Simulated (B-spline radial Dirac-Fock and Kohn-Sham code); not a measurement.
# Magnetic form factor of the 5d shell of Ra¹⁵⁺

System: radium as Ra¹⁵⁺, [Xe] 4f14 5d5.

These are calculated numbers from a radial B-spline solver; the model is configuration-average Dirac-Fock orbitals. ⟨j_K⟩ is the integral of the 5d radial density with the spherical Bessel function j_K(4πsr), s = sin θ/λ.

```csv
s (Å⁻¹),⟨j0⟩,⟨j2⟩,⟨j4⟩
0,1.0000,0.0000,0.0000
0.09,0.9473,0.0209,0.0002
0.11,0.9222,0.0307,0.0003
0.14,0.8766,0.0482,0.0009
0.16,0.8415,0.0614,0.0014
0.19,0.7829,0.0830,0.0028
0.23,0.6963,0.1137,0.0056
0.28,0.5798,0.1520,0.0113
0.33,0.4616,0.1868,0.0197
0.39,0.3270,0.2193,0.0334
0.47,0.1746,0.2417,0.0565
0.56,0.0530,0.2363,0.0850
0.67,-0.0231,0.1948,0.1149
0.8,-0.0368,0.1230,0.1325
0.95,-0.0054,0.0480,0.1242
1.14,0.0352,-0.0030,0.0848
1.36,0.0463,-0.0091,0.0350
```

Radial moments of the shell: ⟨r²⟩ = 0.9027, ⟨r⁴⟩ = 1.159, ⟨r⁶⟩ = 1.968 in powers of bohr.
